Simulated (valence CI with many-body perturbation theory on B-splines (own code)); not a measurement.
# Cf⁵⁸⁺: input, log and results

Calculated by relativistic CI+MBPT: four valence electrons over a frozen Dirac-Fock core [Kr], radial functions for each j: 7 s, 7 p, 8 d, 6 f, 4 g, 1 h, with the one-electron correlation potential Σ1 (screened to all orders), the two-electron term Σ2, the three-electron term Σ3, Breit, model QED; selected single and double excitations, second order for the rest, scaled by the run's own slope (own B-spline code, finite nucleus).

Command, and the settings that its task file holds:

```sh
python run_cv.py task.json out
```

```
atom Cf  Z=98  mass_number=251  rms_radius_fm=5.8435
core [Kr]
valence 4d4
avg = 1
basis = M
beyond = 1
breit = 1
cap = 32000
capref = 2200
cscale = 1
de = 0.0
dress = 0
eps = 2e-08
extrap = 1
h = 0.27
hh = 1
l2 = 3
lcore = 6
maxit = 60
n2 = 5
natural = 1
nlev = 190
nno = [4, 4, 5, 4, 3, 1]
nroot = 40
nsp = [3, 3, 3, 2, 1, 0]
pt2 = 1
qed = 1
rpa = 1
s1 = 1
s2 = 1
s3 = 1
screen = 1
tol = 2e-05
whole = 1
```

It took 68 s on 1 thread of Intel(R) Xeon(R) Processor @ 2.30GHz, on a shared host.

Log. The first blocks belong to the next ion, which gives the ionisation energy. Fields: 2J, parity (1 odd), roots, reference size, generating configurations, candidates as configurations/state functions, variational space P, stored matrix elements, Davidson steps; e2 is the range of second-order energies in hartree. The first line gives the box (bohr), its intervals, the orbitals and the steps of their self-consistent field. Window is the range of levels sought, series limit the energy at which the first omitted orbital would enter, core excitation an estimate of the first excitation out of the core, left out the lowest levels not solved, and shifts from estimates the range by which levels moved from their first estimate, all in cm⁻¹.

```
rmax 2.5 intervals 56 orbitals 59 references ['4d4', '4d3 4f', '4d2 4f2', '4d3 5s', '4d 4f3'] scf 3 t 0.9
2J=3 par=0 roots 2 ref 38 generators 3 cand 1680/4152 P 888/2195 nnz 0 it 4
2J=3 par=0 roots 2 ref 38 generators 6 cand 2350/6089 P 1197/3059 nnz 2.4e+06 it 4
   second order: generators 10 cand 3510/8759 e2 -0.00001 -0.00001
reference levels 1561, estimated 192, window 3282941 1/cm; series limit 18820497, core excitation 2051838
2J=0 par=0 roots 5 ref 38 generators 9 cand 6707/16661 P 2078/4135 nnz 2.9e+06 it 4
2J=0 par=0 roots 5 ref 38 generators 11 cand 5903/15064 P 2656/5762 nnz 4.2e+06 it 5
   second order: generators 12 cand 5325/13437 e2 -0.00002 -0.00001
2J=2 par=0 roots 4 ref 76 generators 6 cand 6919/47422 P 1222/6399 nnz 9.4e+06 it 5
2J=2 par=0 roots 4 ref 76 generators 10 cand 6962/46889 P 2167/11371 nnz 2.4e+07 it 5
   second order: generators 10 cand 6017/41917 e2 -0.00004 -0.00002
2J=8 par=0 roots 7 ref 120 generators 7 cand 7105/85831 P 792/6400 nnz 9.6e+06 it 4
2J=8 par=0 roots 7 ref 120 generators 12 cand 7438/87568 P 2290/18296 nnz 6.4e+07 it 5
   second order: generators 13 cand 5940/75672 e2 -0.00005 -0.00002
2J=4 par=0 roots 8 ref 121 generators 9 cand 7138/71917 P 871/6397 nnz 9.2e+06 it 5
2J=4 par=0 roots 8 ref 121 generators 12 cand 7418/73098 P 2430/17909 nnz 5.6e+07 it 9
   second order: generators 14 cand 7417/78403 e2 -0.00005 -0.00002
2J=6 par=0 roots 6 ref 120 generators 6 cand 7929/89960 P 754/6391 nnz 1e+07 it 5
2J=6 par=0 roots 6 ref 120 generators 10 cand 7480/86175 P 2182/18147 nnz 6.4e+07 it 5
   second order: generators 11 cand 6052/74419 e2 -0.00005 -0.00003
2J=10 par=0 roots 2 ref 86 generators 2 cand 2096/13254 P 823/6386 nnz 1.1e+07 it 4
2J=10 par=0 roots 2 ref 86 generators 6 cand 7229/77883 P 1752/13238 nnz 3.9e+07 it 5
   second order: generators 8 cand 6300/71031 e2 -0.00004 -0.00004
2J=12 par=0 roots 2 ref 66 generators 2 cand 1765/9395 P 1099/6393 nnz 1.1e+07 it 4
2J=12 par=0 roots 2 ref 66 generators 6 cand 6634/62401 P 1811/10621 nnz 2.5e+07 it 5
   second order: generators 8 cand 5922/58173 e2 -0.00003 -0.00003
2J=8 par=1 roots 3 ref 144 generators 6 cand 5557/63470 P 702/6391 nnz 7.1e+06 it 5
2J=8 par=1 roots 3 ref 144 generators 9 cand 6686/79618 P 2370/22536 nnz 7.3e+07 it 6
   second order: generators 12 cand 8043/109639 e2 -0.00013 -0.00003
2J=4 par=1 roots 3 ref 140 generators 6 cand 5571/54307 P 779/6397 nnz 7e+06 it 4
2J=4 par=1 roots 3 ref 140 generators 9 cand 6663/66820 P 2450/20747 nnz 6.2e+07 it 7
   second order: generators 11 cand 8017/87056 e2 -0.00013 -0.00003
2J=6 par=1 roots 3 ref 155 generators 6 cand 5603/63493 P 715/6384 nnz 7e+06 it 4
2J=6 par=1 roots 3 ref 155 generators 9 cand 6728/79091 P 2480/23811 nnz 8.1e+07 it 6
   second order: generators 11 cand 7988/104426 e2 -0.00014 -0.00004
2J=2 par=1 roots 2 ref 98 generators 5 cand 6211/39588 P 1083/6395 nnz 7e+06 it 5
2J=2 par=1 roots 2 ref 98 generators 8 cand 6297/43171 P 2275/13985 nnz 2.9e+07 it 5
   second order: generators 9 cand 6645/47963 e2 -0.00009 -0.00003
2J=10 par=1 roots 2 ref 116 generators 5 cand 5423/56037 P 746/6400 nnz 6.5e+06 it 4
2J=10 par=1 roots 2 ref 116 generators 7 cand 6524/70604 P 2210/19495 nnz 5.5e+07 it 5
   second order: generators 8 cand 5060/57509 e2 -0.00011 -0.00006
left out: unestimated 4761394, estimated 3665019, shifts from estimates -22 to 67
operators 3.2
```

The Davidson iterations converged.

No measured spectrum was set against this ion. As an estimate, large intervals hold to a few tenths of a per cent, small ones and those within an open d or f shell to about a per cent. Excitations out of the core, of the other parity, are not computed and may begin above about 204 eV (a cautious bound); beyond it only levels of the ground parity were kept, without lifetimes.

* Valence energy: -569.4749 hartree
* Ionisation energy: 3748.5 eV (NIST: 3747 ± 6 eV (theoretical))
* Reference configurations for the orbitals: 4d4, 4d3 4f, 4d2 4f2, 4d3 5s, 4d 4f3
* Radial orbitals: 59
* Box radius: 2.531 bohr
* Largest variational space: 23811
* Lowest levels: (4d3/2^4) J=0 0, (4d3/2^3 4d5/2) J=1 606440, (4d3/2^3 4d5/2) J=4 665950, (4d3/2^3 4d5/2) J=2 682680, (4d3/2^3 4d5/2) J=3 696090, (4d3/2^2 4d5/2^2) J=2 [a] 1251600, (4d3/2^2 4d5/2^2) J=0 [a] 1254600, (4d3/2^2 4d5/2^2) J=4 [a] 1271500, (4d3/2^2 4d5/2^2) J=3 [a] 1278200, (4d3/2^2 4d5/2^2) J=5 1297300, (4d3/2^2 4d5/2^2) J=6 1314300, (4d3/2^2 4d5/2^2) J=1 1321300, (4d3/2^2 4d5/2^2) J=3 [b] 1332000, (4d3/2^2 4d5/2^2) J=4 [b] 1340100 cm⁻¹

Levels are named by their leading jj configuration (3d3/2^4 stands for four electrons in 3d with j = 3/2), which in mixed levels can hold well under half, so a name can repeat and another be missing. Letters in brackets count levels of one name in rising energy.
